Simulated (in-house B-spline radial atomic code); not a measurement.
Whole-atom quantities along the 7-electron series, configuration 1s2 2s2 2p1/2(2) 2p3/2(1). Breit and QED terms are first order and not part of the total energy; the density at the nucleus is averaged over the nuclear charge. Computed with a radial B-spline atomic code at the basis-set limit: Dirac-Hartree-Fock, jj configuration that fills j = l - 1/2 first, finite nuclei.

For ions that NIST doesn't list, the configuration is carried over from the isoelectronic series.

| ion | Z | E/Z² (Eh) | Σ<r²> (bohr²) | n(0)/Z³ (bohr⁻³) | Lamb diamagnetic shielding (ppm) | repulsion over attraction | Breit energy (eV) | vacuum polarisation (eV) |
| --- | --- | --- | --- | --- | --- | --- | --- | --- |
| Hs101+ | 108 | -1.9554 | 0.010015 | 15.489 | 9808.05 | 0.010828 | 1089.86 | -573.18 |
| Mt102+ | 109 | ? | ? | ? | ? | ? | ? | ? |
| Ds103+ | 110 | -1.9781 | 0.0094107 | 17.237 | 10267 | 0.010544 | 1172.95 | -651.98 |
| Rg104+ | 111 | -1.9901 | 0.0091203 | 18.313 | 10511.2 | 0.010403 | 1216.99 | -696.36 |
| Cn105+ | 112 | ? | ? | ? | ? | ? | ? | ? |
| Fl107+ | 114 | -2.0281 | 0.0082956 | 21.878 | 11301.2 | 0.0099887 | 1359.48 | -849.31 |
| Mc108+ | 115 | ? | ? | ? | ? | ? | ? | ? |
| Lv109+ | 116 | -2.0556 | 0.0077812 | 24.773 | 11885 | 0.0097183 | 1464.3 | -971.93 |
| Ts110+ | 117 | -2.07 | 0.007534 | 26.403 | 12196.4 | 0.0095847 | 1520 | -1040.55 |
| Og111+ | 118 | -2.085 | 0.0072931 | 28.16 | 12521.9 | 0.0094523 | 1578.05 | -1114.55 |

(1) Fill in the row of Mt102+.

(2) Fill in the row of Cn105+.

(3) Fill in the row of Mc108+.

(4) With what power of Z does the column «Σ<r²> (bohr²)» change over this range?

Answers

(1) E/Z² (Eh): -1.9666; Σ<r²> (bohr²): 0.0097089; n(0)/Z³ (bohr⁻³): 16.312; Lamb diamagnetic shielding (ppm): 10033.1; repulsion over attraction: 0.010686; Breit energy (eV): 1130.62; vacuum polarisation (eV): -611.1.

(2) E/Z² (Eh): -2.0023; Σ<r²> (bohr²): 0.0088379; n(0)/Z³ (bohr⁻³): 19.412; Lamb diamagnetic shielding (ppm): 10764.1; repulsion over attraction: 0.010264; Breit energy (eV): 1262.67; vacuum polarisation (eV): -743.69.

(3) E/Z² (Eh): -2.0417; Σ<r²> (bohr²): 0.0080348; n(0)/Z³ (bohr⁻³): 23.308; Lamb diamagnetic shielding (ppm): 11587.6; repulsion over attraction: 0.0098525; Breit energy (eV): 1410.89; vacuum polarisation (eV): -908.61.

(4) A fit of the logarithm of its size against log Z from Z = 108 to 118 has slope -3.58. Unscreened non-relativistic hydrogenic orbitals would give -2.

Run times: 10 timed runs behind this needed 0.11 to 0.18 s of wall time each (median 0.17 s), on one thread (processor not recorded).
